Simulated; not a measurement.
Pb2+, configuration [Hg] (the NIST ground configuration).

All-electron calculation, scalar-relativistic Kohn-Sham, LDA (Slater exchange, Perdew-Wang correlation), spin-polarised, spherical densities, finite nucleus; Fermi nuclear charge, rms radius 5.5012 fm. Program: a radial shooting solver on a logarithmic mesh with Libxc functionals.

Energy parts (Ry):
part                        energy
total                  -41728.2236
kinetic                 47116.5514
electron-nucleus      -104072.3098
Hartree                 15976.9562
exchange-correlation     -749.4214

Orbitals (lengths in bohr, moments of r in powers of bohr; <r^-3> diverges for s and p1/2; r(max) is where P^2 peaks):
orbital  occ.  eigenvalue (Ry)   <1/r>   <r^-3>    r(max)      <r^2>
1s          2        -6469.501   101.2        -  0.009855  0.0003579
2s          2        -1158.382   23.77        -   0.05721   0.005428
2p          6        -994.6732   20.90    29530   0.04762   0.004620
3s          2        -278.9995   8.810        -    0.1613    0.03492
3p          6        -232.0328   7.976     6849    0.1614    0.03615
3d         10        -183.9149   7.487    832.4    0.1314    0.02994
4s          2        -64.06800   3.797        -    0.3625     0.1669
4p          6        -48.66302   3.413     1687    0.3825     0.1912
4d         10        -30.78905   3.069    181.2    0.3884     0.2146
5s          2        -11.84907   1.601        -    0.7881     0.8149
4f         14        -11.04010   2.676    36.73    0.3492     0.2467
5p          6         -7.56127   1.369    316.3    0.8808      1.075
5d         10         -2.79892   1.014    21.53     1.072      1.942
6s          2         -2.04771  0.5880        -     1.917      5.272
6p          0         -1.28563  0.4573    32.61     2.397      8.466
7s          0         -0.65995  0.2582        -     4.609      27.37
6d          0         -0.57930  0.2869    1.583     3.773      21.55
5f          0         -0.31304  0.2025  0.05022     5.017      42.63

The highest occupied level is 6s at -27.860 eV. The electron density at the nucleus is 2.943e+06 e/bohr^3 (large components only). For comparison, the ionisation energy in NIST's Atomic Spectra Database is 31.937 eV (measured). In exact Kohn-Sham theory the highest level is minus the ionisation energy, but local and semilocal functionals leave it too shallow, through self-interaction and a potential that decays too fast; potentials with the right tail come closer.

Beside tabulated values, note that scalar-relativistic runs lack spin-orbit coupling.

Time and hardware: the run behind this needed 0.33 s of wall time on one thread (processor not recorded).
